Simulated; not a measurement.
Reaction (ligand exchange at a B–C bond): `CB(O)S` + `O=CO` → `O=COB(O)S` + CH₄

Program: an electronic-structure code. Geometries: PBE0-D4/def2-TZVP. ΔE: electronic, gas phase. CBS: MP2 limit from def2 TZ/QZ plus the TZ coupled-cluster correction, frozen cores. This one scheme is used for every species. DFT in def2-TZVPP. Each species was taken in one conformer, which may not be the lowest.

`CB(O)S`:

```xyz
9

C    -0.249   -1.075   -0.127
B     0.093    0.389    0.307
O     0.158    0.688    1.631
S     0.405    1.728   -0.898
H    -1.178   -1.103   -0.704
H     0.530   -1.489   -0.774
H    -0.364   -1.731    0.738
H     0.368    1.604    1.832
H     0.237    0.989   -2.004
```

`O=CO`:

```xyz
5

O     0.122    1.330    0.036
C    -0.062    0.215   -0.352
O     0.016   -0.884    0.401
H    -0.322   -0.059   -1.384
H     0.246   -0.602    1.299
```

`O=COB(O)S`:

Cartesian coordinates in Å:
```
O -1.853 0.550 0.827
C -1.470 0.846 -0.271
O -0.300 0.506 -0.810
B 0.664 -0.271 -0.128
O 0.489 -0.734 1.118
S 2.159 -0.584 -1.094
H -2.059 1.447 -0.976
H -0.379 -0.457 1.460
H 2.748 -1.302 -0.126
```

CH₄:

Cartesian coordinates in Å:
```
C 0.000 0.000 0.000
H 0.079 1.081 0.112
H -1.035 -0.269 -0.207
H 0.324 -0.485 0.920
H 0.632 -0.327 -0.825
```

```json
{"level": "LDA (SPW92)", "ΔE (kcal/mol)": "-25.0", "difference from CCSD(T)/CBS": "-0.5"}
{"level": "r2SCAN-D4", "ΔE (kcal/mol)": "-24.7", "difference from CCSD(T)/CBS": "-0.2"}
{"level": "PBE-QIDH", "ΔE (kcal/mol)": "-24.2", "difference from CCSD(T)/CBS": "0.3"}
{"level": "BLYP", "ΔE (kcal/mol)": "-24.0", "difference from CCSD(T)/CBS": "0.5"}
{"level": "r2SCAN", "ΔE (kcal/mol)": "-24.5", "difference from CCSD(T)/CBS": "0.0"}
{"level": "BHLYP", "ΔE (kcal/mol)": "-25.9", "difference from CCSD(T)/CBS": "-1.4"}
{"level": "LC-ωPBE", "ΔE (kcal/mol)": "-23.3", "difference from CCSD(T)/CBS": "1.2"}
{"level": "RPA@PBE/def2-TZVPP", "ΔE (kcal/mol)": "-24.6", "difference from CCSD(T)/CBS": "-0.1"}
{"level": "CCSD/def2-SVP", "ΔE (kcal/mol)": "-27.6", "difference from CCSD(T)/CBS": "-3.1"}
{"level": "HF/def2-QZVPP", "ΔE (kcal/mol)": "-26.4", "difference from CCSD(T)/CBS": "-1.9"}
{"level": "CCSD(T)/CBS", "ΔE (kcal/mol)": "-24.5", "difference from CCSD(T)/CBS": "0"}
```

Largest T1 diagnostic among the species: 0.016.

At CCSD(T), def2-SVP lies −3.4 kcal/mol from the extrapolated value and def2-TZVPP −0.4 kcal/mol. Leaving LDA and LC-ωPBE aside and taking each functional with its dispersion term where it has one, the values, not all of them listed here, spread over 3.6 kcal/mol, from BHLYP-D4 to revPBE-D4. LDA lies −2.6 kcal/mol from PBE without D4.

CCSD(T)/CBS has its own doubt, a few kJ/mol and more with outer-core shells, so smaller differences from it don't rank the levels.

Wall-clock times of runs on species here (5 to 9 atoms): revPBE-D4/def2-TZVPP single point (4 runs), 0.25 to 2 s each on 2 to 4 threads; PBE0-D4/def2-TZVPP single point (4 runs), 0.25 to 2.8 s each on 2 to 4 threads; LC-wPBE/def2-TZVPP single point (2 runs), 1.6 to 2.4 s each on 2 to 4 threads; PBE0-D4/def2-TZVP relaxation (4 runs), 0.85 to 30 s each on 2 to 4 threads; CCSD(T)/def2-TZVPP single point (4 runs), 0.55 s to 2.7 min each on 2 to 4 threads; CCSD(T)/def2-QZVPP single point (2 runs), 4.8 s to 8 min each on 2 threads. They ran on AMD EPYC or Arm Neoverse V1 (where recorded). Some hosts were shared with other jobs. The program was a development build.
